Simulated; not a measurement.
Species: No. Configuration: [Rn] 5f14 7s2.

Calculated with a radial shooting solver on a logarithmic mesh with Libxc functionals: scalar-relativistic Kohn-Sham, BP86, spin-polarised, spherical densities, finite nucleus; Fermi nuclear charge, rms radius 5.9 fm (estimated from 0.836 A^(1/3) + 0.57 fm).

Energy parts (eV):
| part | energy |
|---|---|
| total | -994437.99 |
| kinetic | 1228874.98 |
| electron-nucleus | -2572598.71 |
| Hartree | 364926.93 |
| exchange-correlation | -15641.20 |

Orbitals (lengths in bohr, moments of r in powers of bohr; r(max) is where P^2 peaks; r(90%) holds 90 % of the orbital's charge):
orbital,occ.,eigenvalue (eV),r(max),r(90%),<r>
1s,2,-149952.0,0.006633,0.0218,0.01161
2s,2,-29215.11,0.04084,0.0765,0.04870
2p,6,-23258.70,0.03612,0.0770,0.04691
3s,2,-7607.958,0.1166,0.186,0.1261
3p,6,-5992.009,0.1221,0.199,0.1329
3d,10,-4808.007,0.1004,0.188,0.1216
4s,2,-2046.434,0.2584,0.386,0.2703
4p,6,-1520.977,0.2815,0.426,0.2959
4d,10,-1069.716,0.2839,0.450,0.3056
4f,14,-619.3338,0.2421,0.451,0.2945
5s,2,-472.1564,0.5235,0.768,0.5455
5p,6,-302.6159,0.5883,0.881,0.6211
5d,10,-146.7020,0.6543,1.04,0.7159
5f,14,-5.9355,0.7845,1.71,1.059
6s,2,-63.7803,1.096,1.72,1.206
6p,6,-25.7692,1.352,2.29,1.566
7s,2,-4.2869,3.106,5.58,3.746

The highest occupied level is 7s at -4.287 eV. The density falls to 0.001 e/bohr^3 at r = 4.95 bohr. The electron density at the nucleus is 1.637e+07 e/bohr^3 (large components only). For comparison, the ionisation energy in NIST's Atomic Spectra Database is 6.626 eV (measured). In exact Kohn-Sham theory the highest level is minus the ionisation energy, but local and semilocal functionals leave it too shallow, through self-interaction and a potential that decays too fast; potentials with the right tail come closer. Summed over all electrons, <r^2> = 84.40 bohr^2, which gives a Langevin (diamagnetic) susceptibility term of -66.8 x 10^-6 cm^3/mol.

Beside tabulated values, note that scalar-relativistic runs lack spin-orbit coupling.

Time and hardware: the run behind this took 0.43 s of wall time on one thread (processor not recorded).
